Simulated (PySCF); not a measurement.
PySCF input file for HO₃S, SMILES O=[S](=O)O (connectivity only; charge and spin as stated), charge -1, multiplicity 1, HF/def2-TZVPD. Geometry: PBE0-D3(BJ)/def2-SVPD. The spin state was assumed, not searched. The isomer is the one that the SMILES or the coordinates give; other isomers of the formula were not compared. One conformer was computed; it need not be the lowest.

```python
import numpy as np
from pyscf import gto, scf, dft, lo
from pyscf.data import radii
from pyscf.prop.polarizability import rks as pol

mol = gto.M(
    atom='''
    O    -0.30138809    1.38593354    0.13644020
    S    -0.22353384   -0.04176912   -0.36643300
    O    -0.93578014   -0.99590516    0.54945826
    O     1.47499712   -0.35360443   -0.02524522
    H     1.67391029    0.37691442    0.57770189
    ''',
    basis='def2-TZVPD',
    charge=-1,
    spin=0,
    max_memory=1600,
    verbose=4,
)
mf = scf.RHF(mol).density_fit(auxbasis='def2-universal-jkfit')
mf.conv_tol = 1e-10
mf.max_cycle = 100
mf.kernel()
mf.analyze()

# [left out here: the lines that compute and print the populations, bond orders, multipoles and polarizability]
```

It prints:

```
[...]
MO #69  energy= 1.03250510012083   occ= 0
MO #70  energy= 1.0509604694553    occ= 0
MO #71  energy= 1.10589225021383   occ= 0
MO #72  energy= 1.14064221086938   occ= 0
MO #73  energy= 1.17727186334622   occ= 0
MO #74  energy= 1.18717360591366   occ= 0
MO #75  energy= 1.20807489789774   occ= 0
MO #76  energy= 1.22101316104627   occ= 0
MO #77  energy= 1.2646666428845    occ= 0
MO #78  energy= 1.26801568973592   occ= 0
MO #79  energy= 1.28411500923735   occ= 0
MO #80  energy= 1.30696305583547   occ= 0
MO #81  energy= 1.33845941948382   occ= 0
MO #82  energy= 1.39365258731334   occ= 0
MO #83  energy= 1.4183103876606    occ= 0
MO #84  energy= 1.44890702697114   occ= 0
MO #85  energy= 1.46684785656656   occ= 0
MO #86  energy= 1.54845136571539   occ= 0
MO #87  energy= 1.93056501050386   occ= 0
MO #88  energy= 1.9543516669897    occ= 0
MO #89  energy= 1.99655733381061   occ= 0
MO #90  energy= 2.00912107155751   occ= 0
MO #91  energy= 2.01721881839319   occ= 0
MO #92  energy= 2.04135456926465   occ= 0
MO #93  energy= 2.06025074063878   occ= 0
MO #94  energy= 2.14498762569935   occ= 0
MO #95  energy= 2.20355971219396   occ= 0
MO #96  energy= 2.22027753257446   occ= 0
MO #97  energy= 2.25256092036145   occ= 0
MO #98  energy= 2.25845188629876   occ= 0
MO #99  energy= 2.28624712472435   occ= 0
MO #100 energy= 2.31282212771651   occ= 0
MO #101 energy= 2.33245888606071   occ= 0
MO #102 energy= 2.3449814925386    occ= 0
MO #103 energy= 2.41617921680712   occ= 0
MO #104 energy= 2.46708819091165   occ= 0
MO #105 energy= 2.49472504775144   occ= 0
MO #106 energy= 2.54452698242434   occ= 0
MO #107 energy= 2.65723162030232   occ= 0
MO #108 energy= 2.76728457879416   occ= 0
MO #109 energy= 2.77974712336436   occ= 0
MO #110 energy= 2.85750281829141   occ= 0
MO #111 energy= 2.86954626845697   occ= 0
MO #112 energy= 2.88926846250236   occ= 0
MO #113 energy= 2.90258554838346   occ= 0
MO #114 energy= 2.97941317613012   occ= 0
MO #115 energy= 3.01696317042648   occ= 0
MO #116 energy= 3.08680428744499   occ= 0
MO #117 energy= 3.13331695289897   occ= 0
MO #118 energy= 3.18946344661566   occ= 0
MO #119 energy= 3.21095635796147   occ= 0
MO #120 energy= 3.37451963937302   occ= 0
MO #121 energy= 3.50104611693813   occ= 0
MO #122 energy= 3.61718663062813   occ= 0
MO #123 energy= 3.64830669195661   occ= 0
MO #124 energy= 3.67647888908442   occ= 0
MO #125 energy= 3.71174489564683   occ= 0
MO #126 energy= 3.76053186092828   occ= 0
MO #127 energy= 3.76351441193989   occ= 0
MO #128 energy= 3.83872582111741   occ= 0
MO #129 energy= 4.21583307039169   occ= 0
MO #130 energy= 4.38847752997204   occ= 0
MO #131 energy= 4.47204677701477   occ= 0
MO #132 energy= 4.68613397121248   occ= 0
MO #133 energy= 5.76010142657533   occ= 0
MO #134 energy= 5.80158224094015   occ= 0
MO #135 energy= 5.82089184382821   occ= 0
MO #136 energy= 5.82323072379391   occ= 0
MO #137 energy= 5.82731950568072   occ= 0
MO #138 energy= 5.83763132336029   occ= 0
MO #139 energy= 5.84657108584985   occ= 0
MO #140 energy= 5.87259053659933   occ= 0
MO #141 energy= 5.92505977316952   occ= 0
MO #142 energy= 5.94749165381323   occ= 0
MO #143 energy= 5.96593737796311   occ= 0
MO #144 energy= 5.99648051194045   occ= 0
MO #145 energy= 6.04854916983776   occ= 0
MO #146 energy= 6.07467683065949   occ= 0
MO #147 energy= 6.09603662381623   occ= 0
MO #148 energy= 6.19573186470088   occ= 0
MO #149 energy= 6.20489232976655   occ= 0
MO #150 energy= 6.23200054749757   occ= 0
MO #151 energy= 6.2589561204555    occ= 0
MO #152 energy= 6.34798946630281   occ= 0
MO #153 energy= 6.90205605156909   occ= 0
MO #154 energy= 7.14892650743598   occ= 0
MO #155 energy= 7.16459922242639   occ= 0
MO #156 energy= 7.18478503470548   occ= 0
MO #157 energy= 7.21798702552684   occ= 0
MO #158 energy= 7.23461800613943   occ= 0
MO #159 energy= 7.26385482113578   occ= 0
MO #160 energy= 7.30336875762715   occ= 0
MO #161 energy= 7.41159230293372   occ= 0
MO #162 energy= 7.44188679689112   occ= 0
MO #163 energy= 7.501160970052     occ= 0
MO #164 energy= 7.54152592698883   occ= 0
MO #165 energy= 7.56571845003758   occ= 0
MO #166 energy= 7.69116631214039   occ= 0
MO #167 energy= 7.79608517637345   occ= 0
MO #168 energy= 7.84761986585281   occ= 0
MO #169 energy= 10.0671581751549   occ= 0
MO #170 energy= 10.2637417626954   occ= 0
MO #171 energy= 10.5495392512511   occ= 0
MO #172 energy= 21.8859578683986   occ= 0
MO #173 energy= 45.4024643216505   occ= 0
MO #174 energy= 45.4962683923838   occ= 0
MO #175 energy= 45.5801153675334   occ= 0
 ** Mulliken pop on meta-lowdin orthogonal AOs  **
 ** Mulliken pop  **
pop of  0 O 1s            1.99999
pop of  0 O 2s            1.80856
pop of  0 O 3s            0.00934
pop of  0 O 4s            0.00444
pop of  0 O 5s            0.00168
pop of  0 O 6s            0.00086
pop of  0 O 2px           1.80552
pop of  0 O 2py           1.49621
pop of  0 O 2pz           1.81575
pop of  0 O 3px           0.00913
pop of  0 O 3py           0.00340
pop of  0 O 3pz           0.01182
pop of  0 O 4px           0.00238
pop of  0 O 4py           0.00258
pop of  0 O 4pz           0.00261
pop of  0 O 5px           0.00056
pop of  0 O 5py           0.00263
pop of  0 O 5pz           0.00082
pop of  0 O 3dxy          0.00462
pop of  0 O 3dyz          0.00670
pop of  0 O 3dz^2         0.00333
pop of  0 O 3dxz          0.00107
pop of  0 O 3dx2-y2       0.00752
pop of  0 O 4dxy          0.00047
pop of  0 O 4dyz          0.00085
pop of  0 O 4dz^2         0.00081
pop of  0 O 4dxz          0.00049
pop of  0 O 4dx2-y2       0.00083
pop of  0 O 5dxy          0.00119
pop of  0 O 5dyz          0.00113
pop of  0 O 5dz^2         0.00101
pop of  0 O 5dxz          0.00036
pop of  0 O 5dx2-y2       0.00102
pop of  0 O 4f-3          0.00045
pop of  0 O 4f-2          0.00013
pop of  0 O 4f-1          0.00033
pop of  0 O 4f+0          0.00023
pop of  0 O 4f+1          0.00001
pop of  0 O 4f+2          0.00046
pop of  0 O 4f+3          0.00032
pop of  1 S 1s            2.00000
pop of  1 S 2s            1.99995
pop of  1 S 3s            1.49179
pop of  1 S 4s            0.02015
pop of  1 S 5s            0.00110
pop of  1 S 6s            0.00054
pop of  1 S 2px           1.99997
pop of  1 S 2py           1.99998
pop of  1 S 2pz           1.99998
pop of  1 S 3px           0.72012
pop of  1 S 3py           0.72839
pop of  1 S 3pz           1.31710
pop of  1 S 4px           0.01140
pop of  1 S 4py           0.01867
pop of  1 S 4pz           0.00645
pop of  1 S 5px           0.00150
pop of  1 S 5py           0.00465
pop of  1 S 5pz           0.00085
pop of  1 S 6px           0.00014
pop of  1 S 6py           0.00010
pop of  1 S 6pz           0.00020
pop of  1 S 7px           0.00004
pop of  1 S 7py           0.00003
pop of  1 S 7pz           0.00003
pop of  1 S 3dxy          0.03272
pop of  1 S 3dyz          0.03049
pop of  1 S 3dz^2         0.05051
pop of  1 S 3dxz          0.01554
pop of  1 S 3dx2-y2       0.03572
pop of  1 S 4dxy          0.00207
pop of  1 S 4dyz          0.00171
pop of  1 S 4dz^2         0.00096
pop of  1 S 4dxz          0.00085
pop of  1 S 4dx2-y2       0.00394
pop of  1 S 5dxy          0.00045
pop of  1 S 5dyz          0.00131
pop of  1 S 5dz^2         0.00152
pop of  1 S 5dxz          0.00044
pop of  1 S 5dx2-y2       0.00085
pop of  1 S 4f-3          0.00190
pop of  1 S 4f-2          0.00037
pop of  1 S 4f-1          0.00158
pop of  1 S 4f+0          0.00119
pop of  1 S 4f+1          0.00079
pop of  1 S 4f+2          0.00117
pop of  1 S 4f+3          0.00217
pop of  2 O 1s            1.99999
pop of  2 O 2s            1.80275
pop of  2 O 3s            0.00982
pop of  2 O 4s            0.00509
pop of  2 O 5s            0.00168
pop of  2 O 6s            0.00067
pop of  2 O 2px           1.70201
pop of  2 O 2py           1.67763
pop of  2 O 2pz           1.71962
pop of  2 O 3px           0.00753
pop of  2 O 3py           0.00823
pop of  2 O 3pz           0.00823
pop of  2 O 4px           0.00209
pop of  2 O 4py           0.00237
pop of  2 O 4pz           0.00326
pop of  2 O 5px           0.00079
pop of  2 O 5py           0.00125
pop of  2 O 5pz           0.00143
pop of  2 O 3dxy          0.00532
pop of  2 O 3dyz          0.00738
pop of  2 O 3dz^2         0.00383
pop of  2 O 3dxz          0.00542
pop of  2 O 3dx2-y2       0.00301
pop of  2 O 4dxy          0.00058
pop of  2 O 4dyz          0.00101
pop of  2 O 4dz^2         0.00055
pop of  2 O 4dxz          0.00082
pop of  2 O 4dx2-y2       0.00057
pop of  2 O 5dxy          0.00059
pop of  2 O 5dyz          0.00063
pop of  2 O 5dz^2         0.00120
pop of  2 O 5dxz          0.00045
pop of  2 O 5dx2-y2       0.00131
pop of  2 O 4f-3          0.00019
pop of  2 O 4f-2          0.00058
pop of  2 O 4f-1          0.00038
pop of  2 O 4f+0          0.00022
pop of  2 O 4f+1          0.00021
pop of  2 O 4f+2          0.00031
pop of  2 O 4f+3          0.00022
pop of  3 O 1s            1.99999
pop of  3 O 2s            1.73071
pop of  3 O 3s            0.00437
pop of  3 O 4s            0.00431
pop of  3 O 5s            0.00287
pop of  3 O 6s            0.00090
pop of  3 O 2px           1.54560
pop of  3 O 2py           1.72249
pop of  3 O 2pz           1.74425
pop of  3 O 3px           0.00495
pop of  3 O 3py           0.00486
pop of  3 O 3pz           0.00591
pop of  3 O 4px           0.00333
pop of  3 O 4py           0.00244
pop of  3 O 4pz           0.00169
pop of  3 O 5px           0.00124
pop of  3 O 5py           0.00060
pop of  3 O 5pz           0.00049
pop of  3 O 3dxy          0.00263
pop of  3 O 3dyz          0.00431
pop of  3 O 3dz^2         0.00176
pop of  3 O 3dxz          0.00086
pop of  3 O 3dx2-y2       0.00427
pop of  3 O 4dxy          0.00145
pop of  3 O 4dyz          0.00049
pop of  3 O 4dz^2         0.00062
pop of  3 O 4dxz          0.00036
pop of  3 O 4dx2-y2       0.00056
pop of  3 O 5dxy          0.00108
pop of  3 O 5dyz          0.00056
pop of  3 O 5dz^2         0.00071
pop of  3 O 5dxz          0.00051
pop of  3 O 5dx2-y2       0.00090
pop of  3 O 4f-3          0.00005
pop of  3 O 4f-2          0.00012
pop of  3 O 4f-1          0.00014
pop of  3 O 4f+0          0.00011
pop of  3 O 4f+1          0.00014
pop of  3 O 4f+2          0.00034
pop of  3 O 4f+3          0.00019
pop of  4 H 1s            0.65823
pop of  4 H 2s            0.01059
pop of  4 H 3s            0.00514
pop of  4 H 2px           0.00203
pop of  4 H 2py           0.00218
pop of  4 H 2pz           0.00271
pop of  4 H 3px           0.00185
pop of  4 H 3py           0.00099
pop of  4 H 3pz           0.00095
 [note: PySCF takes these on meta-Lowdin orbitals]
 ** Mulliken atomic charges  **
charge of    0O =     -1.01161
charge of    1S =      1.48863
charge of    2O =     -0.98921
charge of    3O =     -0.80315
charge of    4H =      0.31533

WARN: System has nonzero charge -1; the dipole moment is origin-dependent.
Location of origin: [0. 0. 0.]

Dipole moment(X, Y, Z, Debye):  1.50105,  0.32701, -1.04428
Mulliken charges [-0.7714  0.7356 -0.7077 -0.5671  0.3105] spin [0. 0. 0. 0. 0.]
lowdin charges [-0.6627  0.7361 -0.6462 -0.4361  0.0088] spin [0. 0. 0. 0. 0.]
meta_lowdin charges [-1.0116  1.4886 -0.9892 -0.8031  0.3153] spin [0. 0. 0. 0. 0.]
IAO charges [-1.0784  1.6562 -1.0662 -0.8503  0.3386] spin [0. 0. 0. 0. 0.]
bond order O1-S2: Mayer 1.350, Wiberg (Lowdin) 2.501
bond order O1-O3: Mayer 0.002, Wiberg (Lowdin) 0.405
bond order S2-O3: Mayer 1.459, Wiberg (Lowdin) 2.595
bond order O1-O4: Mayer 0.002, Wiberg (Lowdin) 0.362
bond order S2-O4: Mayer 0.734, Wiberg (Lowdin) 1.481
bond order O3-O4: Mayer -0.019, Wiberg (Lowdin) 0.327
bond order S2-H5: Mayer 0.035, Wiberg (Lowdin) 0.153
bond order O4-H5: Mayer 0.882, Wiberg (Lowdin) 1.245
dipole / D [ 1.501   0.327  -1.0443] traceless quadrupole (Buckingham) / D A [[ 0.5718  1.5966  5.4698]
 [ 1.5966 -6.2009  2.3568]
 [ 5.4698  2.3568  5.6291]]
ESP charges [-0.5916  0.3445 -0.5185 -0.6522  0.4178]
Isotropic polarizability 39.2548729291
Polarizability anisotropy 6.48034226927
 [note: both in bohr^3; PySCF forms this anisotropy from the diagonal elements only, so it depends on the axes and lies below the rotationally invariant value]
```

Self-consistency was reached.
